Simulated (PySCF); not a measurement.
This PySCF input asks for the NMR shieldings of SMILES O=S(=O)(O)[C@@H]1CO[SiH2]S1, C$_{2}$H$_{6}$O$_{4}$S$_{2}$Si; the geometry comes from GFN2-xTB.

```python
import basis_set_exchange as bse
import numpy as np
from pyscf import gto, dft
from pyscf.prop import nmr

atoms = """
O    -0.587902   -1.090870    1.467986
S    -1.343441   -0.559986    0.383090
O    -1.964147   -1.467007   -0.535406
O    -2.507935    0.373670    0.983042
C    -0.327099    0.636982   -0.534511
C     0.736210   -0.190194   -1.233669
O     1.693985   -0.613997   -0.318858
Si    1.902594    0.211125    1.069543
S     0.400390    1.721581    0.680610
H    -3.360458    0.150545    0.603683
H    -0.983892    1.171505   -1.213282
H     0.263268   -1.071577   -1.682425
H     1.225719    0.401390   -2.018471
H     1.686221   -0.601124    2.239927
H     3.162072    0.935945    0.978268
"""
names = dict.fromkeys(["O", "S", "C", "Si", "H"], "pcSseg-1")
basis = {el: gto.basis.parse(bse.get_basis(n, elements=[el], fmt="nwchem")) for el, n in names.items()}
mol = gto.M(atom=atoms, basis=basis, charge=0, verbose=0)
mf = dft.RKS(mol, xc="PBE0")
mf.grids.level = 2
mf.grids.alignment = dft.numint.BLKSIZE   # the property module wants whole blocks of grid points
mf.conv_tol = 1e-9
mf.kernel()

calc = nmr.RKS(mf)   # GIAO
C = mf.mo_coeff
Co = C[:, mf.mo_occ > 0]
resp = mf.gen_response(singlet=True, hermi=2)
def vind(x):   # induced exchange potential for any number of trial vectors
    d = np.einsum("pi,xij,qj->xpq", C, 2 * x.reshape(-1, C.shape[1], Co.shape[1]), Co, optimize=True)
    return np.einsum("xpq,pi,qj->xij", resp(d - d.transpose(0, 2, 1)), C, Co, optimize=True).ravel()
mo1, _ = nmr.rhf.solve_mo1(calc, with_cphf=vind)
sigma = calc.kernel(mo1)
for i, s in enumerate(sigma):   # ppm
    w = np.linalg.eigvalsh((s + s.T) / 2)
    print("%2d %-2s iso %8.1f  s11 %8.1f  s22 %8.1f  s33 %8.1f" % (i, mol.atom_pure_symbol(i), w.mean(), *w))
```

Q: What are the results?

A: 
```
 0 O  iso    111.8  s11     61.9  s22    104.3  s33    169.2
 1 S  iso    171.5  s11     35.8  s22    147.6  s33    331.2
 2 O  iso    120.1  s11     78.7  s22    104.3  s33    177.2
 3 O  iso    142.2  s11     45.4  s22     90.8  s33    290.4
 4 C  iso    111.1  s11     88.9  s22    108.3  s33    136.0
 5 C  iso    117.1  s11     84.7  s22    114.7  s33    151.8
 6 O  iso    306.6  s11    257.4  s22    276.1  s33    386.3
 7 Si iso    344.6  s11    303.2  s22    331.4  s33    399.2
 8 S  iso    632.9  s11    520.2  s22    556.2  s33    822.3
 9 H  iso     27.0  s11     21.3  s22     21.8  s33     37.9
10 H  iso     27.4  s11     23.8  s22     26.0  s33     32.4
11 H  iso     26.5  s11     22.2  s22     26.1  s33     31.3
12 H  iso     27.6  s11     21.8  s22     25.6  s33     35.3
13 H  iso     26.1  s11     21.7  s22     24.8  s33     32.0
14 H  iso     26.1  s11     22.3  s22     23.0  s33     33.1
```

These numbers come from an equivalent density-fitted implementation of the same equations, which agrees with the script to about 0.01 ppm for H and up to a few tenths of a ppm for heavy atoms, so last digits may differ.

Q: Turn these shieldings into chemical shifts. Chemical shifts δ = σref − σ; ¹⁷O (σref 336.08) against H2O; ³³S (σref 503.73) against CS2; TMS for ¹³C (σref 186.93) and ²⁹Si (σref 349.16) and ¹H (σref 31.72), all at this level.

A: Averaging equivalent atoms: O 0: 224.3; O 2: 216.0; O 3: 193.9; O 6: 29.5; S 1: 332; S 8: -129; C 4: 75.9; C 5: 69.9; Si 7: 4.6; H 13: 5.57; H 14: 5.57; H 11: 5.19; H 9: 4.70; H 10: 4.31; H 12: 4.15 ppm. Experimental scales use liquid or dissolved standards, which lie at an offset from isolated H2O (liquid H2O: subtract about 36 ppm).

Size and cost of the density-fitted run: 204 basis functions, 76 s wall time on 1 thread of an Arm Neoverse N1, shared host; peak memory 0.92 GiB.
